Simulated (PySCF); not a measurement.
## Ionising SrAt

r²SCAN; basis Sr def2-SVP with ECP28, At def2-SVP with ECP60; scalar-relativistic core potentials; PySCF 2.14. Neutral (UKS): doublet (σ ↑), Re = 3.091 Å, ωe = 151 cm⁻¹, De = 3.19 eV, HOMO -3.83 eV, LUMO -2.53 eV.

SrAt⁺ (UKS): singlet (closed shell), Re = 2.952 Å, ωe = 188 cm⁻¹. The energies at the minima are -293.37568 hartree for SrAt and -293.17144 for SrAt⁺.

(1) Work out the adiabatic ionisation energy, without and with harmonic zero-point energies (1 hartree = 27.2114 eV, 1 eV = 8065.5 cm⁻¹), and the change of the bond length.

Spin–orbit coupling is left out, which matters for elements this heavy, above all for dissociation energies. States were picked by a PBE0 search and need not be the measured ground states.

Results:

(1) At r²SCAN: 0.20424 hartree = 5.558 eV between the minima; the zero-point term (188.0 − 151.0)/2 cm⁻¹ = +0.002 eV makes it 5.560 eV. Re changes by -13.9 pm against the neutral. The electron leaves a σ orbital; in so polar a molecule the change of length follows mostly from the change of the ionic charges.
